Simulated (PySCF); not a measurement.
Po(2+) (polonium, charge +2) across methods

[Xe] 4f14 5d10 6s2 6p2, high-spin 3P determinant. All numbers are calculated (PySCF 2.14, scalar relativity through the core potential, in aug-cc-pwCVTZ-PP with ECP60MDF (8s7p6d4f1g, 96 functions)).

```json
{"method": "BHandHLYP", "E (hartree)": "-236.7289", "mean ε 6s α (eV)": "-37.735", "mean ε 6s β (eV)": "-35.138", "mean ε 6p α (eV)": "-24.021", "Σ⟨r²⟩ (bohr²)": "45.71", "⟨S²⟩": "2.002"}
{"method": "PBE", "E (hartree)": "-236.8526", "mean ε 6s α (eV)": "-34.448", "mean ε 6s β (eV)": "-33.065", "mean ε 6p α (eV)": "-21.832", "Σ⟨r²⟩ (bohr²)": "45.63", "⟨S²⟩": "2.001"}
{"method": "UHF", "E (hartree)": "-235.81807", "mean ε 6s α (eV)": "-40.486", "mean ε 6s β (eV)": "-35.897", "mean ε 6p α (eV)": "-25.967", "Σ⟨r²⟩ (bohr²)": "45.99", "⟨S²⟩": "2.007"}
{"method": "PW91", "E (hartree)": "-236.9386", "mean ε 6s α (eV)": "-34.532", "mean ε 6s β (eV)": "-33.159", "mean ε 6p α (eV)": "-21.898", "Σ⟨r²⟩ (bohr²)": "45.62", "⟨S²⟩": "2.001"}
{"method": "r2SCAN", "E (hartree)": "-236.9351", "mean ε 6s α (eV)": "-35.053", "mean ε 6s β (eV)": "-33.108", "mean ε 6p α (eV)": "-22.246", "Σ⟨r²⟩ (bohr²)": "45.50", "⟨S²⟩": "2.003"}
{"method": "PBE0", "E (hartree)": "-236.8341", "mean ε 6s α (eV)": "-36.233", "mean ε 6s β (eV)": "-34.104", "mean ε 6p α (eV)": "-23.056", "Σ⟨r²⟩ (bohr²)": "45.59", "⟨S²⟩": "2.002"}
{"method": "TPSS", "E (hartree)": "-236.7576", "mean ε 6s α (eV)": "-34.518", "mean ε 6s β (eV)": "-32.918", "mean ε 6p α (eV)": "-21.885", "Σ⟨r²⟩ (bohr²)": "45.63", "⟨S²⟩": "2.001"}
{"method": "M06-L", "E (hartree)": "-236.9666", "mean ε 6s α (eV)": "-34.249", "mean ε 6s β (eV)": "-32.929", "mean ε 6p α (eV)": "-21.429", "Σ⟨r²⟩ (bohr²)": "45.56", "⟨S²⟩": "2.001"}
{"method": "LDA", "E (hartree)": "-236.5090", "mean ε 6s α (eV)": "-34.749", "mean ε 6s β (eV)": "-33.579", "mean ε 6p α (eV)": "-21.948", "Σ⟨r²⟩ (bohr²)": "45.65", "⟨S²⟩": "2.001"}
```

Energies and moments cover only the electrons outside the core potential. Spin-orbit coupling is strong in this species (close to jj coupling), so the high-spin LS determinant is a model state, not a physical level.
